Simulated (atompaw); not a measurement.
# Plane-wave convergence, PAW (atompaw) potential for Al

Al (Z = 13), PAW, made with atompaw 4.2.0.5 (LDA (PW92), scalar-relativistic). Core [Ne], reference 3s2 3p1. Waves: 3s (bound): rc 1.95 bohr; 3s channel at 1.5 Ry: rc 2.35 bohr; 3p (bound): rc 2.35 bohr; 3p channel at 0.35 Ry: rc 2.35 bohr. Local part: bessel scheme, radius 2.15 bohr. Core correction: smooth core density matched at 2.15 bohr. Augmentation charge: gaussian compensation charge, radius 1.80 bohr; PAW radius 2.35 bohr; waves and projectors: custom polynom vanderbiltortho.

The pseudo-atom Hamiltonian at the reference potential is diagonalised in spherical Bessel functions j_l(qr) that vanish at 20 bohr, with q² up to the cutoff. All-electron valence levels (Ry): 3s -0.5755, 3p -0.2046.

How do the lowest levels (Ry) of each channel move with the cutoff, and are there ghosts?

| cutoff (Ry) | s #1 | s #2 | p #1 | d #1 | d #2 | f #1 | Σ f·Δε (mRy) |
| --- | --- | --- | --- | --- | --- | --- | --- |
| 8 | -0.5703 | -0.0221 | -0.2046 | 0.0476 | 0.1265 | 0.1040 | 10.4 |
| 10 | -0.5732 | -0.0223 | -0.2046 | 0.0476 | 0.1265 | 0.1040 | 4.7 |
| 12 | -0.5748 | -0.0224 | -0.2046 | 0.0476 | 0.1265 | 0.1040 | 1.5 |
| 15 | -0.5753 | -0.0224 | -0.2046 | 0.0476 | 0.1265 | 0.1040 | 0.4 |
| 18 | -0.5754 | -0.0224 | -0.2046 | 0.0476 | 0.1265 | 0.1040 | 0.2 |
| 21 | -0.5754 | -0.0224 | -0.2046 | 0.0476 | 0.1265 | 0.1040 | 0.2 |
| 400 | -0.5755 | -0.0224 | -0.2046 | 0.0476 | 0.1265 | 0.1040 | 0.0 |

Result: no extra level below or beside the all-electron valence levels (s, p, d, f tested); 10 mRy is reached at 10 Ry and 1 mRy at 15 Ry.

The atompaw run behind this took 2.1 s of wall time on one thread (processor not recorded).
